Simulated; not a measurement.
Input (CCSD(T)/aug-cc-pVDZ):

Input:
```yaml
crystal:
  periodic: [false, false, false]
  atoms:
    - {symbol: C, position_ang: [1.96845865, -0.10294907, 0.01151639]}
    - {symbol: C, position_ang: [0.54514900, -0.46544654, -0.29445849]}
    - {symbol: O, position_ang: [0.21370753, -1.41894321, -0.95774381]}
    - {symbol: C, position_ang: [-0.54514900, 0.46544654, 0.29445849]}
    - {symbol: O, position_ang: [-0.21370753, 1.41894321, 0.95774381]}
    - {symbol: C, position_ang: [-1.96845865, 0.10294907, -0.01151639]}
    - {symbol: H, position_ang: [2.18186872, 0.90524642, -0.34909671]}
    - {symbol: H, position_ang: [2.63766789, -0.82349551, -0.45157470]}
    - {symbol: H, position_ang: [2.12208968, -0.07654720, 1.09213855]}
    - {symbol: H, position_ang: [-2.12208968, 0.07654720, -1.09213855]}
    - {symbol: H, position_ang: [-2.18186872, -0.90524642, 0.34909671]}
    - {symbol: H, position_ang: [-2.63766789, 0.82349551, 0.45157470]}
basis:
  gaussian:
    orbitals: aug-cc-pVDZ
magnetization: {spin_polarized: true, initial_magnetization: 2}
correlation: {method: ccsd_t, electrons: outside_noble_gas}
```

Output:

```
Functional definition: HF
integrals: 1.46 GiB planned
1896 factors; integrals over basis functions are off by at most 6.1e-4 eV
mean field: 1.11 GiB planned
mean field evaluation 1: about -8284.3680 eV, gradient 3.0e1 eV
mean field evaluation 2: about -8284.3704 eV, gradient 3.0e1 eV
mean field evaluation 4: about -8288.8283 eV, gradient 4.7e0 eV
mean field evaluation 8: about -8289.0570 eV, gradient 1.3e-1 eV
mean field evaluation 16: about -8289.0574 eV, gradient 5.4e-3 eV
mean field evaluation 32: about -8289.6203 eV, gradient 3.3e0 eV
mean field evaluation 64: about -8289.0543 eV, gradient 2.3e-1 eV
mean field evaluation 96: about -8286.5282 eV, gradient 6.6e-4 eV
mean field evaluation 128: about -8286.5282 eV, gradient 1.9e-2 eV
mean field -8289.72544090 eV, -304.6417909752 hartree, gradient 2.6e-6 eV, S^2 2.062698; 5 other end points of the search recorded, 0 dependent functions left out
determinant -8289.72544090 eV, -304.6417909752 hartree, with singles and doubles -8315.84096781 eV, -305.6015188876 hartree
determinant -8289.05735907 eV, -304.6172394209 hartree, with singles and doubles -8316.04496627 eV, -305.6090156927 hartree
determinant -8286.99160452 eV, -304.5413243415 hartree, with singles and doubles -8313.11132285 eV, -305.5012062854 hartree
determinant -8286.52818507 eV, -304.5242939908 hartree, with singles and doubles -8313.87933630 eV, -305.5294302590 hartree
determinant -8289.72544090 eV, -304.6417909752 hartree, with singles and doubles -8315.84078600 eV, -305.6015122060 hartree
determinant -8289.05735907 eV, -304.6172394209 hartree, with singles and doubles -8316.01404454 eV, -305.6078793402 hartree
determinant -8289.72544090 eV, -304.6417909752 hartree, with singles and doubles -8315.93121378 eV, -305.6048353658 hartree
determinant -8289.05735907 eV, -304.6172394209 hartree, with singles and doubles -8316.01491773 eV, -305.6079114292 hartree
mean field evaluation 160: about -8289.0574 eV, gradient 2.7e-6 eV
6 core orbitals not correlated
reference -8289.05735907 eV, -304.6172394209 hartree; 18, 16 occupied and 168, 170 virtual orbitals, 1896 factors
second order -26.02598302 eV of doubles, -0.00000000 eV of singles
coupled cluster: 3.91 GiB planned
coupled cluster: 5.96 GiB planned
cycle   1  -25.88725298 eV  change    -1.5e0 eV  update   1.3e-1
cycle   2  -26.72930287 eV  change   -8.4e-1 eV  update   4.3e-2
cycle   3  -26.96410608 eV  change   -2.3e-1 eV  update   2.5e-2
cycle   4  -26.95989504 eV  change    4.2e-3 eV  update   8.9e-3
cycle   5  -26.95668542 eV  change    3.2e-3 eV  update   3.7e-3
cycle   6  -26.95719396 eV  change   -5.1e-4 eV  update   1.6e-3
cycle   7  -26.95716140 eV  change    3.3e-5 eV  update   7.4e-4
cycle   8  -26.95754436 eV  change   -3.8e-4 eV  update   3.8e-4
cycle   9  -26.95756387 eV  change   -2.0e-5 eV  update   1.7e-4
cycle  10  -26.95750826 eV  change    5.6e-5 eV  update   6.7e-5
cycle  11  -26.95757213 eV  change   -6.4e-5 eV  update   2.8e-5
cycle  12  -26.95755098 eV  change    2.1e-5 eV  update   1.2e-5
cycle  13  -26.95755515 eV  change   -4.2e-6 eV  update   4.7e-6
coupled cluster: 5.98 GiB planned
perturbative correction -1.19657235 eV, -0.0439732228 hartree
WARN: these amplitudes may be one of several solutions (largest doubles amplitude 0.08, level shift 2.69 eV)
Total energy: -8317.21148657 eV, -305.6518845229 hartree
```

This state (charge 0, triplet) is run at the B3LYP-D3(BJ)/def2-TZVP geometry of biacetyl (butane-2,3-dione) with charge 0 and multiplicity 1, and is a spin state other than that species' own. The coupled-cluster reference is not the lowest unrestricted Hartree–Fock solution found (−8289.725 eV). It is a C2h-symmetric solution (−8289.057 eV, S² 2.072) that is a saddle point with respect to orbital rotations but gives the lower CCSD energy of the two (−8316.015 against −8315.931 eV).

The program attaches cautions to this result: other roots.
